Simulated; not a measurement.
Species: Rf6+. Configuration: [Hg] 5f12 6p5.5 7s0.5 (fractional occupations, a model configuration). Method: Dirac Kohn-Sham, exchange-only B88, spin-unpolarised, spherical densities, finite nucleus; open shells are shared between the two j in proportion to 2j + 1; Fermi nuclear charge, rms radius 5.95 fm (estimated from 0.836 A^(1/3) + 0.57 fm); computed with a radial shooting solver on a logarithmic mesh with Libxc functionals.

X-ray form factor f0, the Fourier transform of the density (f0(0) = 98):

sin(theta)/lambda (1/angstrom)  f0 (electrons)
0.05                                    97.283
0.1                                     95.227
0.15                                    92.088
0.2                                     88.202
0.25                                    83.898
0.3                                     79.455
0.4                                     70.901
0.5                                     63.425
0.6                                     57.200
0.8                                     47.789
1                                       41.033
1.25                                    34.710
1.5                                     29.693
2                                       21.913

Time and hardware: the run behind this took 0.21 s (wall time) on one thread (processor not recorded).
